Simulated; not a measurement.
The structure below was handed to an optimiser as a first guess. CH6Cl2Si2 (intended: SMILES C[Si]([SiH3])(Cl)Cl), positions of C1 and Si3 exchanged.

```xyz
11

C      1.7196    -0.1260     0.3674
Si    -0.2691     0.7138    -0.2003
Si    -1.5459    -0.6471    -0.1738
Cl    -0.8098     2.2069     1.1637
Cl    -0.1568     1.5302    -2.1247
H     -2.5349    -0.2314    -0.4558
H     -1.2573    -1.4383    -0.8958
H     -1.6032    -1.0799     0.8460
H      2.7252     0.9464     0.3464
H      2.0955    -1.1750    -0.5917
H      1.6367    -0.6996     1.7186
```
Charge 0, spin multiplicity 1.

Task: What does the optimisation end at, by B3LYP (VWN5)-D3(BJ)/def2-TZVP, restricted as run?

Result: After 10 energy evaluations the energy has fallen by 1329.1 kJ/mol and it is the intended molecule with like atoms exchanged. Against the start: Newly counted as bonds: C1–H9 (1.47 → 1.09 Å), C1–H10 (1.47 → 1.09 Å), C1–H11 (1.47 → 1.09 Å). The end point (Cs): minimum.

Final geometry:
Distances (Å): C1–Si2 1.860, C1–H9 1.091, C1–H10 1.092, C1–H11 1.092, Si2–Si3 2.340, Si2–Cl4 2.074, Si2–Cl5 2.074, Si3–H6 1.480, Si3–H7 1.483, Si3–H8 1.483; angles (°): Si2–C1–H9 110.3, Si2–C1–H10 110.2, Si2–C1–H11 110.2, H9–C1–H10 108.6, H9–C1–H11 108.6, H10–C1–H11 108.8, C1–Si2–Si3 115.7, C1–Si2–Cl4 108.4, C1–Si2–Cl5 108.4, Si3–Si2–Cl4 108.0, Si3–Si2–Cl5 108.0, Cl4–Si2–Cl5 108.1, Si2–Si3–H6 109.3, Si2–Si3–H7 109.4, Si2–Si3–H8 109.4, H6–Si3–H7 109.8, H6–Si3–H8 109.8, H7–Si3–H8 109.2.

Bonds are judged by distance (1.2 times the sum of covalent radii, 1.32 for bridging hydrogen, 1.5 where pieces are held stiffly; atoms across a flat four-ring of two O, N, S or halogen bridges, and doubly bridged s-block atoms, are not joined).
